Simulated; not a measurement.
Species: Cf II. Configuration: [Rn] 5f10 7s1. Calculated with a radial shooting solver on a logarithmic mesh with Libxc functionals: scalar-relativistic Kohn-Sham, PBE, spin-polarised, spherical densities, finite nucleus; open shells are filled with parallel spins first (spin-orbit coupling, left out, can overturn this in heavy ions); Fermi nuclear charge, rms radius 5.84 fm (estimated from 0.836 A^(1/3) + 0.57 fm).

X-ray form factor f0, the Fourier transform of the density (f0(0) = 97):

sin(theta)/lambda (1/angstrom)  f0 (electrons)
0.05                                    95.777
0.1                                     92.566
0.15                                    88.241
0.2                                     83.466
0.25                                    78.638
0.3                                     74.001
0.4                                     65.777
0.5                                     59.040
0.6                                     53.487
0.8                                     44.785
1                                       38.265
1.25                                    32.023
1.5                                     26.998
2                                       19.534

Timing: the run behind this took 0.28 s on one thread (processor not recorded).
